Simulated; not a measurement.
Species: Rg I. Configuration: [Rn] 5f12.5 6d10 7s2 7p0.5 (fractional occupations, a model configuration). Method: scalar-relativistic Kohn-Sham, PBE, spin-polarised, spherical densities, finite nucleus; open shells are filled with parallel spins first (spin-orbit coupling, left out, can overturn this in heavy ions); Fermi nuclear charge, rms radius 6.05 fm (estimated from 0.836 A^(1/3) + 0.57 fm); computed with a radial shooting solver on a logarithmic mesh with Libxc functionals.

Unscreened Slater integrals over Kohn-Sham orbitals (cm^-1). They are taken over the spin-up orbitals.

integral    value
F0(7p,7p)   44521
F2(7p,7p)   22607
F0(7p,7s)   54984
G1(7p,7s)   22993
F0(7p,6d)   57505
F2(7p,6d)   16270
G1(7p,6d)  7757.3
G3(7p,6d)  5748.9
F0(7p,6p)   58992
F2(7p,6p)   10234
G0(7p,6p)  1325.3
G2(7p,6p)  1823.0
F0(7s,7s)   81535
F0(7s,6d)   92942
G2(7s,6d)   31577
F0(7s,6p)   99995
G1(7s,6p)   10718
F0(6d,6d)  116700
F2(6d,6d)   61381
F4(6d,6d)   40951
F0(6d,6p)  135110
F2(6d,6p)   65703
G1(6d,6p)   73412
G3(6d,6p)   46244
F0(6p,6p)  168690
F2(6p,6p)   92412

Derived for the open shells (J is the average intra-shell exchange parameter used in DFT+U). 7p: J = F2/5 = 4521 cm^-1.

Timing: the calculation behind this took 0.41 s of wall time on one thread (processor not recorded).
